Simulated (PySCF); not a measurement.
Species: C5H10GeSi.
Cartesian coordinates in Å at the PBE0-D3(BJ)/def2-SVP level; atoms count from 1:
```xyz
17
C5H10GeSi angstrom
C      3.9927    1.4020    1.2665
C      3.1444    0.6364    0.8558
C      2.1616   -0.2792    0.3836
C      1.0388    0.0784   -0.2695
Ge    -0.2882   -1.2019   -0.8680
C     -1.9905   -0.8964    0.0553
Si    -2.6953    0.8359   -0.1329
H      4.7393    2.0836    1.6302
H      2.3670   -1.3392    0.5846
H      0.8702    1.1463   -0.4524
H      0.2475   -2.6146   -0.5541
H     -0.5093   -1.0546   -2.3884
H     -2.7230   -1.6259   -0.3289
H     -1.8410   -1.1150    1.1255
H     -1.7283    1.8542    0.3826
H     -2.9585    1.1334   -1.5754
H     -3.9783    0.9833    0.6219
```

All values: PBE0/pcSseg-1 and B3LYP/def2-SVPD (PySCF, non-relativistic), on one gas-phase PBE0-D3(BJ)/def2-SVP geometry that isn't relaxed in the solvent. The solvent is an IEF-PCM continuum (Bondi radii, 1.10 Å for H, scaled by 1.2). Only the electrostatic response of the medium enters. Spin–orbit coupling is left out although an atom past zinc is present.

Gas phase at PBE0/pcSseg-1: HOMO -7.20 eV, LUMO -1.32 eV, dipole 0.67 D.

**Question.** What does the continuum do to the energy, the frontier levels and the dipole at PBE0/pcSseg-1 in acetone and dimethylsulfoxide?

**Answer.** 
```
          solvent      ε  E(solvent) − E(gas) (kcal/mol)  polarisation term (kcal/mol)  distortion of the solute (kcal/mol)  HOMO (eV)  LUMO (eV)  dipole (D)
          acetone  20.49                           -3.47                         -3.85                                 0.38      -7.23      -1.30        0.97
dimethylsulfoxide  46.83                           -3.64                         -4.06                                 0.42      -7.24      -1.31        0.99
```

The first energy column is the sum of the next two and covers electrostatics alone. From acetone to dimethylsulfoxide the lowering changes by a factor 1.05, Onsager's factor (ε − 1)/(2ε + 1) by 1.04 and ε itself by 2.3.

**Question.** Give the dipole vector in the frame of the coordinates (D, pointing from negative to positive charge), gas and dimethylsulfoxide.

**Answer.** Gas (-0.22, -0.51, 0.36), solvent (-0.44, -0.78, 0.42). Its length changes by +49 % and its direction by 9°.

**Question.** Which ESP-fitted charges (PBE0/pcSseg-1) respond most in acetone (means over atoms taken as equivalent)?

**Answer.** 
```
      atoms                      environment  gas (e)  solvent (e)  change
         C6      sp3 carbon bound to silicon   -0.352       -0.323  +0.029
         H8                  alkyne hydrogen   +0.314       +0.339  +0.025
         C1           terminal alkyne carbon   -0.435       -0.458  -0.023
         C2                    alkyne carbon   +0.043       +0.022  -0.021
         H9                 vinylic hydrogen   +0.154       +0.173  +0.019
         C3                 alkene CH carbon   -0.068       -0.085  -0.017
        H10                 vinylic hydrogen   +0.184       +0.195  +0.011
         C4                 alkene CH carbon   -0.303       -0.312  -0.009
H15/H16/H17                    Si–H hydrogen   -0.107       -0.114  -0.007
        Ge5  germanium bonded to 2 C and 2 H   +0.320       +0.327  +0.007
        Si7                     SiH3 silicon   +0.391       +0.396  +0.005
    H11/H12                    Ge–H hydrogen   -0.076       -0.079  -0.003
```

**Question.** Which Mayer bond orders change most in acetone?

**Answer.** 
| bond | length (Å) | gas | solvent | change |
| --- | --- | --- | --- | --- |
| C1–C2 | 1.214 | 2.387 | 2.362 | -0.025 |
| Ge5–C6 | 1.961 | 0.955 | 0.965 | +0.010 |
| C6–Si7 | 1.880 | 0.906 | 0.914 | +0.008 |
| C1–H8 | 1.074 | 1.130 | 1.138 | +0.008 |
| C4–Ge5 | 1.939 | 0.875 | 0.868 | -0.007 |
| C2–C3 | 1.424 | 1.112 | 1.106 | -0.006 |
| C6–H13 | 1.103 | 0.926 | 0.920 | -0.006 |
| C6–H14 | 1.103 | 0.923 | 0.918 | -0.005 |

Gas phase at B3LYP/def2-SVPD: HOMO -6.97 eV, LUMO -1.53 eV, dipole 0.68 D.

**Question.** What does the continuum do to the energy, the frontier levels and the dipole at B3LYP/def2-SVPD in acetone?

**Answer.** 
```
solvent      ε  E(solvent) − E(gas) (kcal/mol)  polarisation term (kcal/mol)  distortion of the solute (kcal/mol)  HOMO (eV)  LUMO (eV)  dipole (D)
acetone  20.49                           -3.18                         -3.60                                 0.42      -6.97      -1.48        1.03
```

**Question.** How does the static polarisability (B3LYP/def2-SVPD, frozen core, with the continuum's full static response) change?

**Answer.** 
```json
{"medium": "gas", "isotropic (au)": "126.5", "principal values (au)": "92.4, 112.5, 174.5", "⟨r²⟩ of the electrons (bohr²)": "2036.8"}
{"medium": "acetone", "isotropic (au)": "170.5", "principal values (au)": "130.8, 153.6, 227.0", "⟨r²⟩ of the electrons (bohr²)": "2037.0"}
```

The isotropic value in acetone is 1.35 times the gas-phase one; no cavity-field correction is applied. ⟨r²⟩ is taken about the centre of nuclear charge.

Wall times with 17 atoms in the input: PBE0/pcSseg-1 NMR shielding (3 runs), 59 to 65 s each; TDDFT B3LYP/def2-SVPD (2 runs), 89 s to 8.2 min each. They ran on one thread of Arm Neoverse N1. Each time covers all that its run computed. The hosts were shared with other jobs, which can slow a run.
